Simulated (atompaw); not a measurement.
Pseudopotential generation for carbon (C): PAW (atompaw), PBE, non-relativistic.

Input for atompaw 4.2.0.5:

```
C 6
GGA-PBE loggrid 1500 logderivrange -3 5 201
2 2 0 0 0 0
2 1 1.75
0 0 0
c
v
v
1
2.20 1.60 1.75 1.85
y
-0.6
n
y
-0.2
n
custom rrkj gramschmidtortho sinc
2 0.5 troulliermartins
2.20
0.90
2.20
2.20
PWSCFOUT
UPFDX 0.0125d0 UPFXMIN -7.d0 UPFZMESH 6.d0
END
```

Command:

```bash
atompaw < C.input > C.log
```

The program printed (summary file):

```
[... start of the log left out ...]
   2  1      1.7500000E+00 -5.8004291E-01

 Total energy
   Total                    :      -75.37569174933162
   Valence                  :      -17.63673667684239

 PAW parameters:
       lmax =            1
         rc =    2.2007686153889439
        irc =         1014
   rc_shape =    1.6011572957202709
    rc_vloc =    1.7497974461847963
    rc_core =    1.8564743215561521
   Vloc: Norm-conserving Troullier-Martins with l= 2;e=   5.0000E-01
   Projector type: RRKJ pseudization + Gram-Schmidt ortho.
   Sinc^2 compensation charge shape zeroed at   1.6012E+00

 Number of basis functions     4
 No.   n  nodes  l      Energy         Cp coeff         Occ
  1    2    1    0   -0.1208834E+01  0.1000000E+01  0.2000000E+01
  2  999    2    0   -0.6000000E+00 -0.1780928E+00  0.0000000E+00
  3    2    0    1   -0.5800429E+00  0.1000000E+01  0.1750000E+01
  4  999    1    1   -0.2000000E+00  0.3173858E-01  0.0000000E+00

 Eigenvalues of overlap operator (in the basis of projectors):
    1       -2.48671065E-02
    2        6.73202414E-01
    3        7.29893592E-01
    4        1.29649382E+01

The overlap operator has at least one negative eigenvalue!
It might be not positive definite...
Program is stopping.
This probably means that your projectors are too similar
or that your PAW basis is incomplete.
Advice: try to change your input parameters (f.i. : reference energies).
```

The run stopped because the overlap operator built from these waves and projectors is not positive definite.

The run took about 0.15 s on one core of a shared server CPU.
